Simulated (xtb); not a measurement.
football cage [(HSn)11(phenylSn)O14(OH)6]2+, five-coordinate site (charge 2, multiplicity 1), xtb with GFN2-xTB. The run did not converge; its last values are not results.

```
xtb start.xyz --ohess tight --gfn 2 --chrg 2 --uhf 0 --iterations 400

# start.xyz
60

Sn     1.957600     0.000000     0.000000
Sn     0.382300     2.728400     0.009500
Sn    -2.768200     2.728400     0.000000
Sn    -4.343500     0.000000     0.009500
Sn    -2.768200    -2.728500     0.000000
Sn     0.382300    -2.728500     0.009500
O      1.197200     1.375100     1.393200
O     -1.197100     2.757500     1.393200
O     -3.579000     1.382400     1.393200
O     -3.579000    -1.382400     1.393200
O     -1.197100    -2.757600     1.393200
O      1.197200    -1.375200     1.393200
Sn     0.630300     0.000000     2.875600
Sn    -2.104600     1.579000     2.875600
Sn    -2.104600    -1.579000     2.875600
O     -1.193000     0.000000     1.833700
O     -0.399100     1.375100     4.083700
O     -2.780800     0.000000     4.083700
O     -0.399100    -1.375100     4.083700
O      1.193000     1.382400    -1.383600
O     -1.188800     2.757500    -1.383600
O     -3.583100     1.375100    -1.383600
O     -3.583100    -1.375200    -1.383600
O     -1.188800    -2.757600    -1.383600
O      1.193000    -1.382400    -1.383600
Sn    -0.281300     1.579000    -2.866000
Sn    -3.016200     0.000000    -2.866000
Sn    -0.281300    -1.579000    -2.866000
O     -1.193000     0.000000    -1.824100
O     -1.986900     1.375100    -4.074200
O     -1.986900    -1.375100    -4.074200
O      0.394800     0.000000    -4.074200
H      1.237300     4.209300     0.020100
H     -3.623200     4.209300    -0.010600
H     -6.053500     0.000000     0.020100
H     -3.623200    -4.209300    -0.010600
H      1.237300    -4.209300     0.020100
H      2.110300     0.000000     3.732200
H     -2.844600     2.860700     3.732200
H     -2.844600    -2.860800     3.732200
H     -0.162200     1.785300     4.930100
H     -3.254500     0.000000     4.930100
H     -0.162200    -1.785400     4.930100
H      0.458700     2.860700    -3.722600
H     -4.496300     0.000000    -3.722600
H      0.458700    -2.860800    -3.722600
H     -2.223700     1.785300    -4.920600
H     -2.223700    -1.785400    -4.920600
H      0.868600     0.000000    -4.920600
C      4.107500     0.000000    -0.013300
C      4.829800    -1.196000     0.149700
C      6.227100    -1.193500     0.141800
C      6.923600     0.000300    -0.028600
C      6.225100     1.193800    -0.191800
C      4.827700     1.196000    -0.184500
H      4.314500    -2.146400     0.284100
H      6.771500    -2.125700     0.268800
H      8.010200     0.000400    -0.034500
H      6.767800     2.126100    -0.325400
H      4.310800     2.146000    -0.315700
```

The last lines of the output:

```
       103        2.0000           -0.6156425             -16.7525
       104        2.0000           -0.6125499             -16.6683
       105        2.0000           -0.6077769             -16.5385
       106        2.0000           -0.6024976             -16.3948 (HOMO)
       107                         -0.5293551             -14.4045 (LUMO)
       108                         -0.5199176             -14.1477
       109                         -0.5175595             -14.0835
       110                         -0.5068042             -13.7908
       111                         -0.4964716             -13.5097
       ...                                ...                  ...
       234                          1.8766786              51.0670
      -------------------------------------------------------------
                  HL-Gap            0.0731425 Eh            1.9903 eV
             Fermi-level           -0.5659264 Eh          -15.3996 eV


         :::::::::::::::::::::::::::::::::::::::::::::::::::::
         ::                     SUMMARY                     ::
         :::::::::::::::::::::::::::::::::::::::::::::::::::::
         :: total energy            -129.616049548584 Eh    ::
         :: gradient norm              0.138265326241 Eh/a0 ::
         :: HOMO-LUMO gap              1.990309575599 eV    ::
         ::.................................................::
         :: SCC energy              -130.044123279356 Eh    ::
         :: -> isotropic ES            0.714873909031 Eh    ::
         :: -> anisotropic ES         -0.128820715255 Eh    ::
         :: -> anisotropic XC          0.013245553239 Eh    ::
         :: -> dispersion             -0.143497770467 Eh    ::
         :: repulsion energy           0.428073730772 Eh    ::
         :: add. restraining           0.000000000000 Eh    ::
         :: total charge               2.000000000000 e     ::
         :::::::::::::::::::::::::::::::::::::::::::::::::::::

last geometry written to: xtblast.xyz

########################################################################
[ERROR] Program stopped due to fatal error
-5- Geometry optimization failed
-4- xtb_geoopt: Trying to recover from failed geometry optimization
-3- xtb_geoopt: Geometry optimization did not converge
-2- optimizer_ancopt: Could not relax/optimize structure
-1- optimizer_relax: |grad| > 500, something is totally wrong!
########################################################################
```
